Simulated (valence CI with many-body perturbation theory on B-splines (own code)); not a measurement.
Level structure of Sg CI

Calculated by valence CI with perturbative core correlation (CI+MBPT): four valence electrons over a frozen Dirac-Fock core [He], radial functions for each j: 11 s, 11 p, 10 d, 8 f, 5 g, 2 h, with the one-electron correlation potential Σ1 (screened to all orders), the two-electron term Σ2, the three-electron term Σ3, Breit, model QED; selected single and double excitations, second order for the rest, scaled by the run's own slope (own B-spline code, finite nucleus).

The last digits are not significant, and no measured levels were compared; by estimate large intervals hold to a few tenths of a per cent, small ones and those within an open d or f shell to about a per cent. Among the levels kept, up to 1400 cm⁻¹ of a level comes from second order outside the variational space, and about a tenth of that is noise between levels of different J, which matters for small intervals.

Levels 46 to 90 of 156, with energies above the lowest level, (2s^2 2p1/2^2) J=0. "Leading %" is the weight of the configuration and term that name the level; weights of strongly mixed levels are sums over their largest components and can fall short. In the jj column 3d3/2^4 stands for four electrons in 3d with j = 3/2. Lifetimes count E1, E2, E3, M1 and M2 decay at the calculated energies, and are blank where another channel may lead or the interval is too uncertain; long ones can be off by a factor of two.

```
No.  Configuration  Term  J  E (eV)  Leading %  Lifetime      g                    Leading jj
 46      2s2.2p.4s   3P°  1   34700         67    756 as  1.260         2s^2 2p1/2 4s (100 %)
 47      2s.2p2.3s    5P  2   34715         83   1.01 fs  1.676      2s 2p1/2 2p3/2 3s (99 %)
 48      2s.2p2.3s    3D  3   34752         66    895 as  1.361     2s 2p1/2 2p3/2 3s (100 %)
 49      2s2.2p.4p    3D  1   34757         73   1.26 fs  0.598       2s^2 2p1/2 4p1/2 (98 %)
 50      2s.2p2.3s    3P  1   34768         60    467 as  1.494      2s 2p1/2 2p3/2 3s (97 %)
 51      2s2.2p.4p    3P  0   34787         66   1.28 fs              2s^2 2p1/2 4p1/2 (99 %)
 52      2s.2p2.3s    3D  2   34804         38    472 as  1.149     2s 2p1/2 2p3/2 3s (100 %)
 53      2s.2p2.3p   5P°  1   34873         39    909 as  1.809  2s 2p1/2 2p3/2 3p1/2 (100 %)
 54      2s.2p2.3p   5D°  2   34883         44    523 as  1.271  2s 2p1/2 2p3/2 3p1/2 (100 %)
 55      2s.2p2.3s    3D  1   34906         50    373 as  0.740      2s 2p1/2 2p3/2 3s (99 %)
 56      2s.2p2.3p   3D°  3   34907         32    356 as  1.139  2s 2p1/2 2p3/2 3p1/2 (100 %)
 57      2s.2p2.3s    3P  0   34909         99    369 as             2s 2p1/2 2p3/2 3s (99 %)
 58      2s.2p2.3s    1D  2   34925         41    618 as  1.148      2s 2p1/2 2p3/2 3s (99 %)
 59      2s.2p2.3s    3P  1   34929         76    671 as  1.521     2s 2p1/2 2p3/2 3s (100 %)
 60      2s.2p2.3p   3P°  2   35005         44    434 as  1.378   2s 2p1/2 2p3/2 3p1/2 (99 %)
 61      2s.2p2.3p   3F°  2   35047         43    486 as  0.884  2s 2p1/2 2p3/2 3p1/2 (100 %)
 62      2s.2p2.3p   3D°  1   35048         58    320 as  0.854  2s 2p1/2 2p3/2 3p1/2 (100 %)
 63      2s.2p2.3p   3P°  0   35050         50    300 as         2s 2p1/2 2p3/2 3p1/2 (100 %)
 64      2s.2p2.3p   1P°  1   35155         29    388 as  1.098   2s 2p1/2 2p3/2 3p1/2 (99 %)
 65      2s.2p2.4s    5P  1   35211         38    840 as  1.939         2s 2p1/2^2 4s (100 %)
 66      2s.2p2.4s    3P  0   35233         67    913 as                2s 2p1/2^2 4s (100 %)
 67      2s.2p2.4p   3P°  0   35274         55   1.50 fs             2s 2p1/2^2 4p1/2 (100 %)
 68      2s.2p2.4p   3P°  1   35275         33    546 as  1.271      2s 2p1/2^2 4p1/2 (100 %)
 69         2p3.3s   3P°  2   35444         49    780 as  1.433       2p1/2^2 2p3/2 3s (99 %)
 70         2p3.3s   1P°  1   35460         32    430 as  1.086       2p1/2^2 2p3/2 3s (98 %)
 71         2p3.3p    3D  2   35586         26    210 as  1.100    2p1/2^2 2p3/2 3p1/2 (99 %)
 72         2p3.3p    3P  1   35589         33    213 as  1.418    2p1/2^2 2p3/2 3p1/2 (99 %)
 73      2s2.2p.4p    3P  1   35782         50   4.95 fs  1.508      2s^2 2p1/2 4p3/2 (100 %)
 74      2s2.2p.4p    3D  2   35784         50   4.83 fs  1.122      2s^2 2p1/2 4p3/2 (100 %)
 75      2s2.2p.4d   3F°  2   35822         75   1.08 fs  0.721      2s^2 2p1/2 4d3/2 (100 %)
 76      2s2.2p.4d   3D°  1   35833         50    217 as  0.839      2s^2 2p1/2 4d3/2 (100 %)
 77      2s2.2p.4d   3P°  2   36053         48    336 as  1.289      2s^2 2p1/2 4d5/2 (100 %)
 78      2s2.2p.4d   3F°  3   36054         44    346 as  1.076      2s^2 2p1/2 4d5/2 (100 %)
 79      2s2.2p.4f    3G  3   36071         73    652 as  0.790      2s^2 2p1/2 4f5/2 (100 %)
 80      2s2.2p.4f    3F  2   36072         44    628 as  0.888      2s^2 2p1/2 4f5/2 (100 %)
 81      2s2.2p.4f    3G  4   36174         42    676 as  1.053      2s^2 2p1/2 4f7/2 (100 %)
 82      2s2.2p.4f    3D  3   36175         54    673 as  1.199      2s^2 2p1/2 4f7/2 (100 %)
 83      2s.2p2.4p   3P°  2   36296         38   4.80 fs  1.462      2s 2p1/2^2 4p3/2 (100 %)
 84      2s.2p2.4p   3D°  1   36300         28    899 as  1.167      2s 2p1/2^2 4p3/2 (100 %)
 85      2s.2p2.4d    3D  1   36335         49   1.08 fs  0.499      2s 2p1/2^2 4d3/2 (100 %)
 86      2s.2p2.4d    3D  2   36336         30   1.04 fs  1.065      2s 2p1/2^2 4d3/2 (100 %)
 87      2s.2p2.4d    3D  3   36562         40    354 as  1.303      2s 2p1/2^2 4d5/2 (100 %)
 88      2s.2p2.4d    3D  2   36571         27    347 as  1.059      2s 2p1/2^2 4d5/2 (100 %)
 89      2s.2p2.4f   3F°  3   36579         29    649 as  1.017      2s 2p1/2^2 4f5/2 (100 %)
 90      2s.2p2.4f   3F°  2   36581         47    641 as  0.661      2s 2p1/2^2 4f5/2 (100 %)
```

Timing: the calculation behind this took 2.3 min (wall time) on one thread of Intel Xeon Platinum 8259CL (Skylake/Cascade Lake). The host was shared, so the time is rough.
